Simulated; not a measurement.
Relaxation of TaH5 (start shape: trigonal bipyramidal). Method: PBE0-D3(BJ)/def2-TZVP with def2 ECPs, restricted.

Input:
```yaml
crystal:
  periodic: [false, false, false]
  atoms:
    - { symbol: Ta, position_ang: [0.0, 0.0, 0.0] }
    - { symbol: H, position_ang: [0.0, 0.0, 2.0605] }
    - { symbol: H, position_ang: [0.0, 0.0, -2.0605] }
    - { symbol: H, position_ang: [2.0605, 0.0, 0.0] }
    - { symbol: H, position_ang: [-1.0302, 1.7844, 0.0] }
    - { symbol: H, position_ang: [-1.0302, -1.7844, 0.0] }
basis:
  gaussian: { orbitals: def2-TZVP }
hamiltonian:
  xc: pbe0
  dispersion: d3bj
magnetization:
  spin_polarized: false
relax:
  f_tol: 0.004
  max_steps: 150
  escape_saddle: false
```

Output:

```
[...]
the calculation of the forces begins
reference -1627.84113806 eV, -59.8220584334 hartree; 9, 9 occupied and 61, 61 virtual orbitals, 628 factors
relax step   2: F+E_penalty+E_count = -1627.90186696 eV  Δ(F+E_penalty+E_count) = -1.546e0 eV  max|allowed force component| = 1.356e0 eV/Å  Δτ_max = 0.1950 Å  (32 SCF iters, accepted)
these checks for a lower state are left out or cut short: starts, cluster_reference, orbital_swaps, neighbouring_geometries, increment
integrals: 0.02 GiB planned
628 factors; their error is unknown
mean field: 0.16 GiB planned
mean field evaluation 32: about -1628.0591 eV, gradient 1.9e-4 eV
mean field -1628.05906720 eV, -59.8300671816 hartree, gradient 6.9e-6 eV, S^2 0.000000; 0 other end points of the search recorded, 0 dependent functions left out
the calculation of the forces begins
reference -1628.05909886 eV, -59.8300683451 hartree; 9, 9 occupied and 61, 61 virtual orbitals, 628 factors
relax step   3: F+E_penalty+E_count = -1628.12103829 eV  Δ(F+E_penalty+E_count) = -2.192e-1 eV  max|allowed force component| = 9.010e-1 eV/Å  Δτ_max = 0.1735 Å  (32 SCF iters, accepted)
these checks for a lower state are left out or cut short: starts, cluster_reference, orbital_swaps, neighbouring_geometries, increment
integrals: 0.02 GiB planned
628 factors; their error is unknown
mean field: 0.16 GiB planned
mean field -1628.13868994 eV, -59.8329932631 hartree, gradient 1.7e-5 eV, S^2 0.000000; 0 other end points of the search recorded, 0 dependent functions left out
the calculation of the forces begins
reference -1628.13872150 eV, -59.8329944229 hartree; 9, 9 occupied and 61, 61 virtual orbitals, 628 factors
relax step   4: F+E_penalty+E_count = -1628.20029382 eV  Δ(F+E_penalty+E_count) = -7.926e-2 eV  max|allowed force component| = 1.293e-1 eV/Å  Δτ_max = 0.0491 Å  (30 SCF iters, accepted)
these checks for a lower state are left out or cut short: starts, cluster_reference, orbital_swaps, neighbouring_geometries, increment
integrals: 0.02 GiB planned
628 factors; their error is unknown
mean field: 0.16 GiB planned
mean field -1628.14382945 eV, -59.8331821368 hartree, gradient 8.8e-6 eV, S^2 0.000000; 0 other end points of the search recorded, 0 dependent functions left out
the calculation of the forces begins
reference -1628.14386100 eV, -59.8331832963 hartree; 9, 9 occupied and 61, 61 virtual orbitals, 628 factors
relax step   5: F+E_penalty+E_count = -1628.20537023 eV  Δ(F+E_penalty+E_count) = -5.076e-3 eV  max|allowed force component| = 1.928e-1 eV/Å  Δτ_max = 0.0185 Å  (30 SCF iters, accepted)
these checks for a lower state are left out or cut short: starts, cluster_reference, orbital_swaps, neighbouring_geometries, increment
integrals: 0.02 GiB planned
628 factors; their error is unknown
mean field: 0.16 GiB planned
mean field -1628.37182228 eV, -59.8415607188 hartree, gradient 1.7e-5 eV, S^2 0.000000; 0 other end points of the search recorded, 0 dependent functions left out
the calculation of the forces begins
reference -1628.37185358 eV, -59.8415618689 hartree; 9, 9 occupied and 61, 61 virtual orbitals, 628 factors
relax step   6: F+E_penalty+E_count = -1628.43331585 eV  Δ(F+E_penalty+E_count) = -2.279e-1 eV  max|allowed force component| = 8.901e-1 eV/Å  Δτ_max = 0.1624 Å  (35 SCF iters, accepted)
these checks for a lower state are left out or cut short: starts, cluster_reference, orbital_swaps, neighbouring_geometries, increment
integrals: 0.02 GiB planned
628 factors; their error is unknown
mean field: 0.16 GiB planned
mean field evaluation 64: about -1628.7657 eV, gradient 1.0e-1 eV
mean field -1628.76569740 eV, -59.8560353622 hartree, gradient 1.2e-5 eV, S^2 0.000000; 0 other end points of the search recorded, 0 dependent functions left out
the calculation of the forces begins
reference -1628.76572793 eV, -59.8560364844 hartree; 9, 9 occupied and 61, 61 virtual orbitals, 628 factors
relax step   7: F+E_penalty+E_count = -1628.82707879 eV  Δ(F+E_penalty+E_count) = -3.938e-1 eV  max|allowed force component| = 1.009e0 eV/Å  Δτ_max = 0.2000 Å  (32 SCF iters, accepted)
these checks for a lower state are left out or cut short: starts, cluster_reference, orbital_swaps, neighbouring_geometries, increment
integrals: 0.02 GiB planned
628 factors; their error is unknown
mean field: 0.16 GiB planned
mean field -1629.06564379 eV, -59.8670581891 hartree, gradient 2.4e-5 eV, S^2 0.000000; 0 other end points of the search recorded, 0 dependent functions left out
the calculation of the forces begins
reference -1629.06567387 eV, -59.8670592944 hartree; 9, 9 occupied and 61, 61 virtual orbitals, 628 factors
relax step   8: F+E_penalty+E_count = -1629.12726396 eV  Δ(F+E_penalty+E_count) = -3.002e-1 eV  max|allowed force component| = 9.431e-1 eV/Å  Δτ_max = 0.1962 Å  (31 SCF iters, accepted)
these checks for a lower state are left out or cut short: starts, cluster_reference, orbital_swaps, neighbouring_geometries, increment
integrals: 0.02 GiB planned
628 factors; their error is unknown
mean field: 0.16 GiB planned
mean field -1629.13551063 eV, -59.8696257480 hartree, gradient 2.1e-5 eV, S^2 0.000000; 0 other end points of the search recorded, 0 dependent functions left out
the calculation of the forces begins
reference -1629.13554071 eV, -59.8696268532 hartree; 9, 9 occupied and 61, 61 virtual orbitals, 628 factors
relax step   9: F+E_penalty+E_count = -1629.19736121 eV  Δ(F+E_penalty+E_count) = -7.010e-2 eV  max|allowed force component| = 1.194e-1 eV/Å  Δτ_max = 0.1604 Å  (32 SCF iters, accepted)
these checks for a lower state are left out or cut short: starts, cluster_reference, orbital_swaps, neighbouring_geometries, increment
integrals: 0.02 GiB planned
628 factors; their error is unknown
mean field: 0.16 GiB planned
mean field -1629.14238645 eV, -59.8698784298 hartree, gradient 1.9e-5 eV, S^2 0.000000; 0 other end points of the search recorded, 0 dependent functions left out
the calculation of the forces begins
reference -1629.14241655 eV, -59.8698795358 hartree; 9, 9 occupied and 61, 61 virtual orbitals, 628 factors
relax step  10: F+E_penalty+E_count = -1629.20422351 eV  Δ(F+E_penalty+E_count) = -6.862e-3 eV  max|allowed force component| = 3.810e-2 eV/Å  Δτ_max = 0.0510 Å  (28 SCF iters, accepted)
these checks for a lower state are left out or cut short: starts, cluster_reference, orbital_swaps, neighbouring_geometries, increment
integrals: 0.02 GiB planned
628 factors; their error is unknown
mean field: 0.16 GiB planned
mean field evaluation 96: about -1629.1429 eV, gradient 9.5e-2 eV
mean field -1629.14294824 eV, -59.8698990752 hartree, gradient 2.1e-5 eV, S^2 0.000000; 0 other end points of the search recorded, 0 dependent functions left out
the calculation of the forces begins
reference -1629.14297834 eV, -59.8699001811 hartree; 9, 9 occupied and 61, 61 virtual orbitals, 628 factors
relax step  11: F+E_penalty+E_count = -1629.20478285 eV  Δ(F+E_penalty+E_count) = -5.593e-4 eV  max|allowed force component| = 6.890e-3 eV/Å  Δτ_max = 0.0125 Å  (30 SCF iters, accepted)
these checks for a lower state are left out or cut short: starts, cluster_reference, orbital_swaps, neighbouring_geometries, increment
integrals: 0.02 GiB planned
628 factors; their error is unknown
mean field: 0.16 GiB planned
mean field -1629.14296154 eV, -59.8698995638 hartree, gradient 1.0e-5 eV, S^2 0.000000; 0 other end points of the search recorded, 0 dependent functions left out
the calculation of the forces begins
reference -1629.14299163 eV, -59.8699006697 hartree; 9, 9 occupied and 61, 61 virtual orbitals, 628 factors
relax step  12: F+E_penalty+E_count = -1629.20479671 eV  Δ(F+E_penalty+E_count) = -1.386e-5 eV  max|allowed force component| = 1.375e-3 eV/Å  Δτ_max = 0.0020 Å  (23 SCF iters, accepted)
integrals: 0.02 GiB planned
628 factors; their error is unknown
mean field: 0.16 GiB planned
mean field -1629.14296154 eV, -59.8698995638 hartree, gradient 1.2e-5 eV, S^2 0.000000; 1 other end points of the search recorded, 0 dependent functions left out
the calculation of the forces begins
reference -1629.14299163 eV, -59.8699006697 hartree; 9, 9 occupied and 61, 61 virtual orbitals, 628 factors
Total energy: -1629.20482681 eV, -59.8721730704 hartree
Atom 0 at     0.250630    -0.000001     0.000001 Å, force     0.001375     0.000000     0.000000 eV/Å
Atom 1 at    -0.572655     0.000002     1.548589 Å, force    -0.000835    -0.000000     0.000065 eV/Å
Atom 2 at    -0.572653     0.000002    -1.548588 Å, force    -0.000835    -0.000000    -0.000065 eV/Å
Atom 3 at     2.040699    -0.000001    -0.000000 Å, force    -0.000012    -0.000000     0.000000 eV/Å
Atom 4 at    -0.572960     1.548447    -0.000001 Å, force     0.000154     0.000045     0.000000 eV/Å
Atom 5 at    -0.572961    -1.548449    -0.000001 Å, force     0.000154    -0.000045     0.000000 eV/Å
Dipole moment:     0.377496     0.000000    -0.000000 e Å
```

Vibrations at the relaxed geometry, end of the output:

```
mean field -1629.14295414 eV, -59.8698992920 hartree, gradient 1.6e-6 eV, S^2 0.000000; 0 other end points of the search recorded, 0 dependent functions left out
the calculation of the forces begins
reference -1629.14298424 eV, -59.8699003979 hartree; 9, 9 occupied and 61, 61 virtual orbitals, 628 factors
Total energy: -1629.20482681 eV, -59.8721730704 hartree
Atom 0 at     0.250630    -0.000001     0.000000 Å, force     0.001374    -0.000000     0.000000 eV/Å
Atom 1 at    -0.572655     0.000002     1.548588 Å, force    -0.000835     0.000000     0.000066 eV/Å
Atom 2 at    -0.572653     0.000002    -1.548588 Å, force    -0.000835     0.000000    -0.000066 eV/Å
Atom 3 at     2.040699    -0.000001    -0.000000 Å, force    -0.000011     0.000000    -0.000000 eV/Å
Atom 4 at    -0.572960     1.548447    -0.000000 Å, force     0.000154     0.000045    -0.000000 eV/Å
Atom 5 at    -0.572961    -1.548449    -0.000000 Å, force     0.000154    -0.000045     0.000000 eV/Å
Dipole moment:     0.377496    -0.000000     0.000000 e Å
Vibrations: 208.51 209.25 755.92 756.06 792.68 818.53 878.52 1833.65 1864.09 1901.97 1902.04 1951.29 cm⁻¹, zero-point energy 0.859986 eV
```

Outcome: the intended bonds are there, in a shape that is five-coordinate with largest angles of 124° and 124°; minimum. Spin–orbit coupling is left out, which matters for heavy atoms. Bonds are judged by distance (1.2 times the sum of covalent radii, 1.32 for bridging hydrogen, 1.5 where pieces are held stiffly; atoms across a flat four-ring of two O, N, S or halogen bridges, and doubly bridged s-block atoms, are not joined).
